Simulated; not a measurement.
Computed with an electronic-structure code on PBE0-D4/def2-TZVP structures; ΔE is electronic, products minus reactants. CCSD(T)/CBS is the MP2 limit (def2-TZVPP, def2-QZVPP) plus CCSD(T) − MP2 in def2-TZVPP, frozen cores. This one scheme is used for every species. Functionals use def2-TZVPP. Each species was taken in one conformer, which may not be the lowest.

Reaction (ligand exchange at the Si–N bond): `N[SiH2][SiH3]` + CH₃NH₂ → `CN[SiH2][SiH3]` + NH₃

`N[SiH2][SiH3]`:

```xyz
10

N     1.406    0.960   -0.551
Si    0.113    0.675    0.553
Si   -1.108   -1.180   -0.187
H     2.014    0.200   -0.812
H     1.921    1.825   -0.502
H    -0.739    1.896    0.565
H     0.518    0.428    1.973
H    -0.201   -2.348   -0.371
H    -1.780   -0.906   -1.486
H    -2.142   -1.551    0.818
```

CH₃NH₂:

Cartesian coordinates in Å:
```
C 0.119 0.118 0.543
N -0.044 -0.469 -0.776
H -0.277 1.137 0.658
H 1.181 0.142 0.800
H -0.373 -0.516 1.284
H 0.415 0.098 -1.478
H -1.023 -0.510 -1.030
```

`CN[SiH2][SiH3]`:

```xyz
13

C    -0.463   -1.568   -1.124
N    -1.006   -0.955    0.070
Si   -0.796    0.715    0.432
Si    1.433    1.404    0.744
H    -0.546   -0.870   -1.962
H    -1.032   -2.461   -1.394
H     0.595   -1.851   -1.037
H    -1.084   -1.590    0.849
H    -1.563    0.992    1.678
H    -1.359    1.515   -0.693
H     2.256    1.101   -0.461
H     2.050    0.697    1.902
H     1.515    2.871    0.997
```

NH₃:

Z-matrix (Å, degrees):
```
N
H 1 1.013
H 1 1.013 2 107.1
H 1 1.013 2 107.1 3 -114.5
```

```json
{"level": "BLYP-D4", "ΔE (kJ/mol)": "-5.2", "difference from CCSD(T)/CBS": "-2.3"}
{"level": "BHLYP-D4", "ΔE (kJ/mol)": "-2.0", "difference from CCSD(T)/CBS": "0.9"}
{"level": "ωB97M-V", "ΔE (kJ/mol)": "-1.6", "difference from CCSD(T)/CBS": "1.3"}
{"level": "r2SCAN0", "ΔE (kJ/mol)": "-0.6", "difference from CCSD(T)/CBS": "2.3"}
{"level": "CAM-B3LYP", "ΔE (kJ/mol)": "1.9", "difference from CCSD(T)/CBS": "4.8"}
{"level": "RPA@PBE/def2-TZVPP", "ΔE (kJ/mol)": "-2.8", "difference from CCSD(T)/CBS": "0.1"}
{"level": "CCSD(T)/def2-SVP", "ΔE (kJ/mol)": "-2.5", "difference from CCSD(T)/CBS": "0.4"}
{"level": "HF/def2-TZVPP", "ΔE (kJ/mol)": "5.2", "difference from CCSD(T)/CBS": "8.1"}
{"level": "HF/def2-QZVPP", "ΔE (kJ/mol)": "5.0", "difference from CCSD(T)/CBS": "7.9"}
{"level": "SCS-MP2/def2-QZVPP", "ΔE (kJ/mol)": "-1.9", "difference from CCSD(T)/CBS": "1.0"}
{"level": "CCSD(T)/CBS", "ΔE (kJ/mol)": "-2.9", "difference from CCSD(T)/CBS": "0"}
```

Largest T1 diagnostic among the species: 0.012.

In def2-TZVPP, CCSD(T) changes the Hartree–Fock value by −8.0 kJ/mol (the triples alone add −1.5 kJ/mol) and MP2 changes it by −8.7 kJ/mol. The D4 term adds −5.4 kJ/mol with B3LYP and −3.3 kJ/mol with PBE0; it sums over pairs of atoms, weighted by their polarisabilities, and B3LYP, whose exchange is more repulsive, gets the larger term.

B3LYP here is the variant with VWN-RPA as its local correlation; programs differ in this.

CCSD(T)/CBS has its own doubt, a few kJ/mol and more with outer-core shells, so smaller differences from it don't rank the levels.

Wall times of runs on species here (4 to 13 atoms): BLYP-D4/def2-TZVPP single point (4 runs), 0.46 to 4.3 s each on 2 to 4 threads; PBE0-D4/def2-TZVPP single point (4 runs), 0.46 to 7.5 s each on 2 to 4 threads; B97M-V/def2-TZVPP single point (4 runs), 1.2 to 15 s each on 2 to 4 threads; CCSD(T)/def2-TZVPP single point (4 runs), 1.6 to 36 s each on 2 to 4 threads, plus one NVIDIA H100 GPU for one of the runs; PBE0-D4/def2-TZVP relaxation (4 runs), 2.4 to 37 s each on 2 to 4 threads; PBE0-D4/def2-TZVP vibrational analysis (3 runs), 7.5 to 86 s each on 2 to 4 threads. The processor was AMD EPYC 7R13 (where recorded). Some hosts and some GPUs were shared, and the program was a development build.
